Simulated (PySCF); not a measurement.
H2ISi, charge +1, singlet, geometry from GFN2-xTB (a state made from the parent by changing its charge) (core potentials on I); PBE0/def2-SVP (PySCF).

PySCF was given this input:
```python
from pyscf import gto, scf, dft

mol = gto.Mole()
mol.atom = '''
    Si   -1.820006    0.046321   -0.023827
    I     0.575991   -0.014659    0.007541
    H    -2.491466    1.336256   -0.022969
    H    -2.555951   -1.207794   -0.043112
'''
mol.basis = 'def2-svp'
mol.ecp = {'I': 'def2-svp'}
mol.charge = 1
mol.spin = 0
mol.verbose = 4
mol.build()

mf = dft.RKS(mol)
mf.xc = 'pbe0'
mf.conv_tol = 1e-12
mf.kernel()
```

**Question.** What does PySCF print? Leave out banner, timings and long lists.

**Answer.** 
```
PySCF version 2.14.0

[INPUT] verbose = 4
[INPUT] num. atoms = 4
[INPUT] num. electrons = 40
[INPUT] charge = 1
[INPUT] spin (= nelec alpha-beta = 2S) = 0
[INPUT] symmetry False subgroup None
[INPUT] Mole.unit = angstrom
[INPUT] Symbol           X                Y                Z      unit          X                Y                Z       unit  Magmom
[INPUT]  1 Si    -1.820006000000   0.046321000000  -0.023827000000 AA   -3.439312885065   0.087534003816  -0.045026504370 Bohr   0.0
[INPUT]  2 I      0.575991000000  -0.014659000000   0.007541000000 AA    1.088465240214  -0.027701495260   0.014250424705 Bohr   0.0
[INPUT]  3 H     -2.491466000000   1.336256000000  -0.022969000000 AA   -4.708188388666   2.525157872307  -0.043405119355 Bohr   0.0
[INPUT]  4 H     -2.555951000000  -1.207794000000  -0.043112000000 AA   -4.830047377808  -2.282399874893  -0.081469872682 Bohr   0.0

nuclear repulsion = 95.5594582097416
number of shells = 24
number of NR pGTOs = 111
number of NR cGTOs = 54
basis = def2-svp
ecp = {'I': 'def2-svp'}

******** <class 'pyscf.dft.rks.RKS'> ********
method = RKS
initial guess = minao
damping factor = 0
level_shift factor = 0
DIIS = <class 'pyscf.scf.diis.CDIIS'>
diis_start_cycle = 1
diis_space = 8
diis_damp = 0
SCF conv_tol = 1e-12
SCF conv_tol_grad = None
SCF max_cycles = 50
direct_scf = True
direct_scf_tol = 1e-13
XC library pyscf.dft.libxc version 7.1.2
    S. Lehtola, C. Steigemann, M. J. T. Oliveira, and M. A. L. Marques,  SoftwareX 7, 1–5 (2018)
XC functionals = pbe0
    C. Adamo and V. Barone,  J. Chem. Phys. 110, 6158 (1999)
    M. Ernzerhof and G. E. Scuseria,  J. Chem. Phys. 110, 5029 (1999)
radial grids:
    Treutler-Ahlrichs [JCP 102, 346 (1995); DOI:10.1063/1.469408] (M4) radial grids

becke partition: Becke, JCP 88, 2547 (1988); DOI:10.1063/1.454033
pruning grids: <function nwchem_prune>
grids dens level: 3
symmetrized grids: False
atomic radii adjust function: <function treutler_atomic_radii_adjust>
small_rho_cutoff = 0
Set gradient conv threshold to 1e-06
Initial guess from minao.
tot grids = 60760
init E= -556.988139524246
  HOMO = -0.695273566901143  LUMO = -0.603164559062634  gap/eV = 2.50641
cycle= 1 E= -586.056755646642  delta_E= -29.1  |g|= 2.98  |ddm|= 8.42
  HOMO = -0.330696526549605  LUMO = -0.274150502274098  gap/eV = 1.53870
cycle= 2 E= -581.762484140677  delta_E= 4.29  |g|= 3.43  |ddm|= 10.4
  HOMO = -0.369544148918372  LUMO = -0.216165777887193  gap/eV = 4.17364
cycle= 3 E= -587.234842878408  delta_E= -5.47  |g|= 1.08  |ddm|= 8.61
  HOMO = -0.457586252972103  LUMO = -0.38503069330347  gap/eV = 1.97434
cycle= 4 E= -587.725299602985  delta_E= -0.49  |g|= 0.598  |ddm|=  2.8
  HOMO = -0.495874810841779  LUMO = -0.339957750375554  gap/eV = 4.24272
cycle= 5 E= -587.875846419238  delta_E= -0.151  |g|= 0.15  |ddm|= 1.06
  HOMO = -0.510244699495002  LUMO = -0.351857676775253  gap/eV = 4.30993
cycle= 6 E= -587.883969590825  delta_E= -0.00812  |g|= 0.0362  |ddm|= 0.236
  HOMO = -0.504049818197171  LUMO = -0.34574213674626  gap/eV = 4.30777
cycle= 7 E= -587.884499346934  delta_E= -0.00053  |g|= 0.00401  |ddm|= 0.0601
  HOMO = -0.504509835984289  LUMO = -0.346316089638073  gap/eV = 4.30467
cycle= 8 E= -587.884505597266  delta_E= -6.25e-06  |g|= 0.00103  |ddm|= 0.00653
  HOMO = -0.504405962829161  LUMO = -0.346370002652094  gap/eV = 4.30038
cycle= 9 E= -587.884506039037  delta_E= -4.42e-07  |g|= 0.000234  |ddm|= 0.00186
  HOMO = -0.504372217765688  LUMO = -0.346360940997428  gap/eV = 4.29971
cycle= 10 E= -587.884506064754  delta_E= -2.57e-08  |g|= 3.15e-05  |ddm|= 0.000458
  HOMO = -0.504369592409083  LUMO = -0.346364563960293  gap/eV = 4.29954
cycle= 11 E= -587.884506065168  delta_E= -4.14e-10  |g|= 8.69e-06  |ddm|= 7.38e-05
  HOMO = -0.504371009365247  LUMO = -0.346363711381635  gap/eV = 4.29960
cycle= 12 E= -587.884506065199  delta_E= -3.13e-11  |g|= 4.3e-07  |ddm|= 1.66e-05
  HOMO = -0.504370930573336  LUMO = -0.346363720204309  gap/eV = 4.29960
cycle= 13 E= -587.884506065201  delta_E= -2.39e-12  |g|= 5.17e-08  |ddm|= 1.12e-06
  HOMO = -0.504370925926302  LUMO = -0.346363723378317  gap/eV = 4.29959
cycle= 14 E= -587.8845060652  delta_E= 1.59e-12  |g|= 6.15e-09  |ddm|= 9.88e-08
  HOMO = -0.50437092546686  LUMO = -0.346363723570072  gap/eV = 4.29959
cycle= 15 E= -587.8845060652  delta_E= 3.41e-13  |g|= 3.3e-09  |ddm|= 6.03e-09
  HOMO = -0.504370924379346  LUMO = -0.346363724204998  gap/eV = 4.29959
Extra cycle  E= -587.884506065199  delta_E= 7.96e-13  |g|= 5.19e-09  |ddm|= 1.43e-08
converged SCF energy = -587.884506065199
```
